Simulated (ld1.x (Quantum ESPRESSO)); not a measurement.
## protactinium (Pa): one change to a TM potential, before and after

Pa, norm-conserving Troullier–Martins (Kleinman–Bylander form), made with ld1.x (Quantum ESPRESSO) 7.5 (PBEsol, scalar-relativistic). Core [Xe] 4f14 5d10, reference 5f2 6s2 6p6 6d1 7s1.5 7p0 (charge +0.5). Waves: 6s (bound): rc 1.40 bohr; 6p (bound): rc 1.85 bohr; 6d (bound): rc 4.10 bohr; 5f (bound): rc 1.85 bohr. Local part: all-electron potential smoothed inside 2.05 bohr (lloc = -1). Core correction: none.

Occupied shells without a wave of their own: 7s. They enter only through the test configuration that unscreens the potential.

Change: wave 6p (bound): rc 1.85 bohr becomes 6p (bound): rc 1.36 bohr.

Cutoffs: the cutoffs (Ry, on a coarse ladder) from which the occupation-weighted sum of valence levels, in a spherical-Bessel basis at the reference potential, stays within 10 and 1 mRy of its value at 400 Ry; they do not see the model core or the augmentation charge, which bear on the density cutoff. Errors are all-electron minus pseudo energies relative to the spin-unpolarised reference configuration.

Q: How do hardness, ghosts and transferability respond?

A: The potential gets harder (80 Ry and 100 Ry → 140 Ry and 230 Ry); of the 6 tests that both files solve, the error grows in 1 and shrinks in 0 by more than 15 % and 0.3 meV (median size 75.5 → 73.7 meV); neither file shows a bound ghost at the reference potential, the only one tested. A smaller radius makes the pseudo-wave follow the all-electron one further in, where it bends more sharply, so more plane waves are needed.

| quantity | base | changed |
| --- | --- | --- |
| cutoff, loose | 80 Ry | 140 Ry |
| cutoff, tight | 100 Ry | 230 Ry |
| loose cutoff by channel (10 mRy a level) | s 45 Ry, p 21 Ry, d 8 Ry, f 70 Ry | s 45 Ry, p 70 Ry, d 8 Ry, f 70 Ry |
| bound ghosts | none | none |
| largest miss of a reference level, eV | 0.12 | 0.12 |
| tests counted (converged, no solver errors) | 6 of 7 | 6 of 7 |
| error for 5f2 6s2 6p6 6d1 7s2 7p0, meV [ΔE -2.69 eV] | +53 | +53 |
| error for 5f2 6s2 6p6 6d1 7s1 7p0, meV [ΔE 3.94 eV] | -68 | -68 |
| error for 5f2 6s2 6p6 6d1 7s0 7p0, meV [ΔE 15.75 eV] | -267 | -271 |
| error for 5f2 6s2 6p5 6d1 7s2 7p0, meV [ΔE 24.01 eV] | +83 | +79 |
| error for 5f1 6s2 6p6 6d2 7s2 7p0, meV [ΔE -1.67 eV] | +159 | +181 |
| error for 5f3 6s2 6p6 6d0 7s2 7p0, meV [ΔE -1.90 eV] | -2.0 | +17 |
| s: phases at 4.46 bohr within 0.05 rad from the reference energy up to (Ry; the scan ends near 5) | -0.7 | -0.7 |
| p: phases at 4.46 bohr within 0.05 rad from the reference energy up to (Ry; the scan ends near 5) | -0.2 | -0.3 |
| d: phases at 4.46 bohr within 0.05 rad from the reference energy up to (Ry; the scan ends near 5) | 0.7 | 0.7 |
| f: phases at 4.46 bohr within 0.05 rad from the reference energy up to (Ry; the scan ends near 5) | 2.3 | 2.3 |

Base: Tests not counted: 5f2 6s2 6p6 6d1 7s0 7p2 (solver errors, printed error -1050 eV). ld1.x printed “convergence not achieved” for 5 of the counted tests; their residual had stalled under 1e-8, short of the target of 1e-14. The 7s level has no wave, so the channel is fitted at the deeper level alone: the likely source of the large errors. Changed file: Tests not counted: 5f2 6s2 6p6 6d1 7s0 7p2 (an occupied level unbound or not found, printed error -8.2 eV). ld1.x printed “convergence not achieved” for 6 of the counted tests; their residual had stalled under 1e-8, short of the target of 1e-14. The 7s level has no wave, so the channel is fitted at the deeper level alone: the likely source of the large errors.

Of two timed runs behind this, the shorter took 6.6 s of wall time and the longer 7.7 s, on one thread (processor not recorded).
